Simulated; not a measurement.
Basis-set extrapolation for `c1ccc2occc2c1` (PBE0-D4/def2-TZVP geometry, frozen core, the Gaussian-basis code of the program). Multiplicity 1, RHF reference.

```csv
,def2-TZVPP,def2-QZVPP
HF,-381.427966,-381.443809
MP2 correlation,-1.476675,-1.574021
CCSD(T) correlation,-1.574463,not run
```

Energies in hartree. Use E(X) = E(∞) + A·exp(−7.88·√X) for Hartree–Fock and E(X) = E(∞) + B·X^(−2.97) for correlation, with X = 3 and 4, and add CCSD(T) minus MP2 of the smaller set to the MP2 limit.

**Question.** What is the CCSD(T) energy at the basis-set limit?

**Answer.** HF limit: -381.443809 + (-0.015843) × 0.13774 = -381.44599. MP2 limit: -1.574021 + (-0.097346) × 0.74074 = -1.64613. Higher-order term: -1.574463 − (-1.476675) = -0.09779. Total: -383.18991 hartree, 117.6 kcal/mol below CCSD(T)/def2-TZVPP.

Wall time of a run on this molecule: PBE0-D4/def2-TZVP vibrational analysis, 3.5 min. It ran on one NVIDIA H100 GPU, with 2 threads of AMD EPYC 7R13. Shared host and GPU; development build.
